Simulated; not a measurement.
Species: P$_{2}$H, charge 1, singlet. A triplet may lie lower; no result for it is given here. P2H+ (SMILES [PH+]#P).
Linear geometry from B3LYP-D3(BJ)/def2-TZVP, not shown to be a minimum (a bridged form, with H across the P–P bond, may lie lower):
```xyz
3

P      0.0000     0.0000    -1.0117
P      0.0000     0.0000     0.8600
H      0.0000     0.0000     2.2752
```
Charge +1, spin multiplicity 1.

Total energies in cc-pV(Q+d)Z, 10 correlated electrons, 10 frozen orbitals. UHF or UKS for unpaired electrons; spin-orbit terms are left out. Correlated methods leave the cores frozen. No relativity. The restricted determinant of HP2+ (P#[PH+], singlet) is unstable towards broken spin symmetry in at least one set run.

```csv
method,program,energy (Eh),minus CCSDT(Q) (mEh)
HF,unnamed code,-681.73429,342.00
MP2,unnamed code,-682.03323,43.06
CCSD,unnamed code,-682.04972,26.58
CCSD(T),unnamed code,-682.07314,3.15
CCSDT(Q),unnamed code,-682.07629,0.00
```

Rough core times of the program's runs on a shared machine: CCSD(T) under 20 s, CCSDT(Q) 10 min.
